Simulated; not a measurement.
A set of 12 reactions (group exchange), with CCSD(T)/CBS values in kJ/mol:

```tsv
reaction	ΔE
`OC(S)S[SiH3]` + `C#CSC` → `C#CS[SiH3]` + `CSC(O)S`	5.8
`BC(=C)SC` + `[CH3][AlH2]` → `B[C](=C)[AlH][CH3]` + CH₃SH	-35.5
`O=C[SiH2]O[SiH3]` + `BO` → `O=C[SiH2]BO` + `O[SiH3]`	114.4
`CBO[SiH2]F` + `B1C=C1` → `CBC1=CB1` + `O[SiH2]F`	85.8
`B[SiH](C)N=C` + SiH₄ → `C=N[SiH](C)[SiH3]` + BH₃	-15.4
`O[SiH2]S[SiH2][SiH3]` + CH₃OH → `OC[SiH2][SiH3]` + `O[SiH2]S`	82.5
`CC#CC[SiH3]` + `FCN[SiH3]` → `FCN[SiH2][SiH3]` + `CC#CC`	-2.1
`[GeH3][Se][GeH3]` + SiH₄ → `[SiH3][Se][GeH3]` + GeH₄	-4.0
`[OH][AlH][SiH2][SeH]` + `[InH3]` → `[SeH][InH2]` + `[OH][AlH][SiH3]`	-64.9
`C=[CH][SnH2][Br]` + `O=NBr` → `[Br][SnH2][Br]` + `C=CN=O`	-123.4
`B[NH][Al]([F])[SH]` + `C[SiH2]CF` → `BC[SiH2]CF` + `[NH2][Al]([F])[SH]`	104.4
`N=COC[SeH]` + `C=CC` → `C=C(C)[SeH]` + `COC=N`	-28.7
```

Isolated molecules relaxed with PBE0-D4/def2-TZVP; ΔE leaves out vibrations. CCSD(T)/CBS is the MP2 limit (def2-TZVPP, def2-QZVPP) plus CCSD(T) − MP2 in def2-TZVPP, frozen cores. This one scheme is used for every species. DFT in def2-TZVPP. B3LYP here is the variant with VWN-RPA as its local correlation; programs differ in this. def2 core potentials past Kr. For Br, Ge, In, Se, Sn outer-core shells are correlated without core-valence functions, which leaves a few kJ/mol of doubt a bond. Scalar relativity is left out up to krypton. One conformer a species, not always the lowest. Close contacts that the SMILES don't draw, and that count in the energies: H···Al 2.02 Å in `B[NH][Al]([F])[SH]`.

(1) Give the mean, mean absolute and largest difference (level minus CCSD(T)/CBS, kJ/mol) for: PBE0-D4, B3LYP-D4, ωB97M-V, PBE, r2SCAN, PBE0, HF/def2-TZVPP, SCS-MP2/def2-TZVPP, CCSD(T)/def2-TZVPP, HF/def2-QZVPP, MP2/def2-QZVPP, SCS-MP2/def2-QZVPP, MP2/CBS(def2), CCSD/CBS(def2). (An estimate is asked.)

The largest T1 diagnostic in the set is 0.017, for `O=NBr` (customary mark 0.02).

CCSD(T)/CBS is a level of theory with its own doubt, and the functionals carry their triple-zeta basis error, so these figures describe this set and don't rank the functionals.

Answers

(1) The calculation gave: 
```
             level  mean  mean absolute  largest
           PBE0-D4  -1.8            4.8    -15.7
          B3LYP-D4   1.2            3.3     13.9
           ωB97M-V   0.2            2.3      7.1
               PBE  -1.2           10.4     35.2
            r2SCAN   0.8            5.9     24.3
              PBE0  -2.6            4.4    -17.9
     HF/def2-TZVPP  -2.4           14.9    -66.4
SCS-MP2/def2-TZVPP   2.9            3.9     12.0
CCSD(T)/def2-TZVPP   1.2            2.4     11.6
     HF/def2-QZVPP  -2.3           15.3    -68.0
    MP2/def2-QZVPP   1.8            3.7      8.4
SCS-MP2/def2-QZVPP   2.2            3.3     13.2
     MP2/CBS(def2)   1.3            3.6      8.0
    CCSD/CBS(def2)  -1.3            3.2    -17.8
```

Wall times of runs on species here (3 to 14 atoms): PBE0-D4/def2-TZVPP single point (47 runs), 0.35 to 7 s each on 2 to 4 threads; B97M-V/def2-TZVPP single point (33 runs), 0.9 to 13 s each on 2 to 4 threads; wB97M-V/def2-TZVPP single point (47 runs), 1.1 to 26 s each on 2 to 4 threads; PBE0-D4/def2-TZVP relaxation (47 runs), 2 s to 1.9 min each on 2 to 4 threads; CCSD(T)/def2-QZVPP single point (11 runs), 4.6 s to 6.2 min each on 2 to 4 threads, plus one NVIDIA H100 GPU for one of the runs; PBE0-D4/def2-TZVP vibrational analysis (33 runs), 3.5 s to 3.1 min each on 2 to 4 threads. They ran on various AMD EPYC, Arm Neoverse and Intel Xeon processors (where recorded). Some hosts and some GPUs were shared, and the program was a development build.
